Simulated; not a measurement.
Ligand exchange: CuBr + C2H3IO → CuI + C2H3BrO

Species: CuBr (copper(i) bromide), singlet; C2H3IO (acetyl iodide) `CC(=O)I`, singlet; CuI, singlet; C2H3BrO `CC(=O)Br`, singlet. The partners trade Br for I: Cu–Br and C–I bonds give way to Cu–I and C–Br.

Shapes, held fixed at every level: PBE0-D4/def2-TZVP. Programs: an electronic-structure code. The zero-point and thermal change to 298 K, harmonic and unscaled (PBE0-D4/def2-TZVP), is +0.7 kJ/mol.

(1) Estimate ΔH(298 K) of this reaction.

Answers

(1) wB97M-V/def2-TZVPP gives ΔH(298 K) = -20.6 kJ/mol; the levels span -21.9 to -17.4. The median of the levels is -20.3. No measured value is set beside it here. For atoms past krypton def2 sets carry core potentials with scalar relativity. Relativity is left out for Br, Cu. Core time is wall time times threads, on shared x86 and Arm servers, and rough.

```json
{"level": "SPW92/def2-TZVPP", "kind": "LDA", "ΔH(298 K) (kJ/mol)": "-21.9", "core time (sum over the molecules)": "8.8 s"}
{"level": "PBE-D4/def2-TZVPP", "kind": "GGA", "ΔH(298 K) (kJ/mol)": "-18.1", "core time (sum over the molecules)": "17 s"}
{"level": "r2SCAN-D4/def2-TZVPP", "kind": "meta-GGA", "ΔH(298 K) (kJ/mol)": "-18.0", "core time (sum over the molecules)": "30 s"}
{"level": "B3LYP-D4/def2-TZVPP", "kind": "global hybrid", "ΔH(298 K) (kJ/mol)": "-17.4", "core time (sum over the molecules)": "25 s"}
{"level": "BHLYP-D4/def2-TZVPP", "kind": "global hybrid", "ΔH(298 K) (kJ/mol)": "-20.3", "core time (sum over the molecules)": "21 s"}
{"level": "r2SCAN0-D4/def2-TZVPP", "kind": "global hybrid", "ΔH(298 K) (kJ/mol)": "-20.8", "core time (sum over the molecules)": "30 s"}
{"level": "wB97M-V/def2-TZVPP", "kind": "range-separated hybrid", "ΔH(298 K) (kJ/mol)": "-20.6", "core time (sum over the molecules)": "65 s"}
```

Time and hardware: 32 timed runs behind this (inputs of 2 to 7 atoms) took 0.55 to 61 s of wall time each (median 2.1 s), on 2 to 4 threads of various AMD EPYC, Arm Neoverse and Intel Xeon processors. Among them: PBE-D4/def2-TZVPP single point (4 runs), 1.1 to 1.6 s each; B3LYP-D4/def2-TZVPP single point (4 runs), 1.5 to 2.4 s each; r2SCAN0-D4/def2-TZVPP single point (4 runs), 1.8 to 2.9 s each; PBE0-D4/def2-TZVP vibrational analysis (4 runs), 14 to 61 s each. Each time covers all that its run computed. The hosts were shared, so the times are rough. The program was a development build.
